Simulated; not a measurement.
All-electron atom: Xe2+ in [Kr] 4d10 5s2 5p2 5d2 (not the ground configuration).

Calculated with a radial shooting solver on a logarithmic mesh with Libxc functionals: scalar-relativistic Kohn-Sham, TASK exchange with Perdew-Wang LDA correlation, spin-polarised, spherical densities, finite nucleus; open shells are filled with parallel spins first (spin-orbit coupling, left out, can overturn this in heavy ions); meta-GGA in the generalised Kohn-Sham scheme; Fermi nuclear charge, rms radius 4.7859 fm.

Energy parts (eV):
| part | energy |
|---|---|
| total | -202566.731 |
| kinetic | 212985.627 |
| electron-nucleus | -488936.803 |
| Hartree | 78408.354 |
| exchange-correlation | -5023.909 |

Orbitals (lengths in bohr, moments of r in powers of bohr; <r^-3> diverges for s and p1/2; r(max) is where P^2 peaks; r(90%) holds 90 % of the orbital's charge):
| orbital | occ. | eigenvalue (eV) | <r^4> | <r^-3> | r(max) | r(90%) |
|---|---|---|---|---|---|---|
| 1s up | 1 | -34461.76 | 2.445e-06 | - | 0.01716 | 0.0480 |
| 1s down | 1 | -34461.63 | 2.445e-06 | - | 0.01716 | 0.0480 |
| 2s up | 1 | -5409.871 | 0.0004145 | - | 0.09700 | 0.177 |
| 2s down | 1 | -5409.715 | 0.0004145 | - | 0.09700 | 0.177 |
| 2p up | 3 | -4855.894 | 0.0003003 | 6165 | 0.07782 | 0.163 |
| 2p down | 3 | -4855.701 | 0.0003003 | 6165 | 0.07782 | 0.163 |
| 3s up | 1 | -1136.148 | 0.01756 | - | 0.2790 | 0.450 |
| 3s down | 1 | -1136.008 | 0.01755 | - | 0.2790 | 0.450 |
| 3p up | 3 | -956.4086 | 0.01841 | 1198 | 0.2728 | 0.457 |
| 3p down | 3 | -956.2395 | 0.01840 | 1198 | 0.2729 | 0.457 |
| 3d up | 5 | -689.1385 | 0.01590 | 164.2 | 0.2260 | 0.441 |
| 3d down | 5 | -688.9357 | 0.01590 | 164.2 | 0.2260 | 0.441 |
| 4s up | 1 | -230.6079 | 0.5020 | - | 0.6623 | 1.04 |
| 4s down | 1 | -230.2476 | 0.5038 | - | 0.6626 | 1.04 |
| 4p up | 3 | -173.0566 | 0.6807 | 239.3 | 0.6942 | 1.12 |
| 4p down | 3 | -172.7347 | 0.6800 | 238.7 | 0.6947 | 1.12 |
| 4d up | 5 | -88.3571 | 1.354 | 25.59 | 0.7477 | 1.33 |
| 4d down | 5 | -87.8696 | 1.295 | 25.73 | 0.7481 | 1.31 |
| 5s up | 1 | -45.8264 | 19.19 | - | 1.608 | 2.59 |
| 5s down | 1 | -41.7143 | 16.77 | - | 1.564 | 2.49 |
| 5p up | 2 | -32.1269 | 33.91 | 31.89 | 1.825 | 2.99 |
| 5d up | 2 | -14.2890 | 119.3 | 2.497 | 2.415 | 4.08 |

The highest occupied level is 5d up at -14.289 eV. Summed over all electrons, <r^2> = 49.95 bohr^2, which gives a Langevin (diamagnetic) susceptibility term of -39.6 x 10^-6 cm^3/mol. The spin density at the nucleus is -14.43 e/bohr^3 (1s -1.54, 2s -0.14, 3s 0.08, 4s 1.66, 5s -14.50).

Empty levels of this run are not shown, since the potential may be unsettled where no density lies.

The calculation behind this took 0.28 s of wall time on one thread (processor not recorded).
